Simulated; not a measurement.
Ionisation of neutral hassium, [Rn] 5f14 6d6 7s2, to [Rn] 5f14 6d5 7s2 as the strength of local exchange is varied. All-electron calculation, Dirac Kohn-Sham, Slater X-alpha exchange (alpha = 2/3 is LDA exchange), no correlation, spin-unpolarised, spherical densities, point nucleus; open shells fill j = l - 1/2 first. Program: a radial shooting solver on a logarithmic mesh with Libxc functionals.

alpha  E(Hs) (hartree)  exchange (hartree)  IE (eV)  -e of the level emptied (eV)  <r> of it (bohr)
0.667      -42932.4220           -621.8741    7.366                 3.199 (6d5/2)             2.245
0.669      -42934.2867           -623.7673    7.388                 3.217 (6d5/2)             2.243
0.771      -43029.5011           -720.5473    8.551                 4.207 (6d5/2)             2.169
0.775      -43033.2396           -724.3516    8.598                 4.248 (6d5/2)             2.166
0.805      -43061.2886           -752.9056    8.955                 4.556 (6d5/2)             2.146

NIST Atomic Spectra Database: 7.6 +/- 0.5 eV (semi-empirical). The Delta-SCF value meets it near alpha = 0.69. Spin polarisation and multiplet splitting are left out, so open shells lie too high by an amount that depends on their filling.

Beside tabulated values, note that spin-unpolarised runs miss the spin-polarisation part of the exchange energy of open shells.

Timing: 10 timed runs behind this took 0.28 to 0.31 s of wall time each (median 0.29 s), on one thread (processor not recorded).
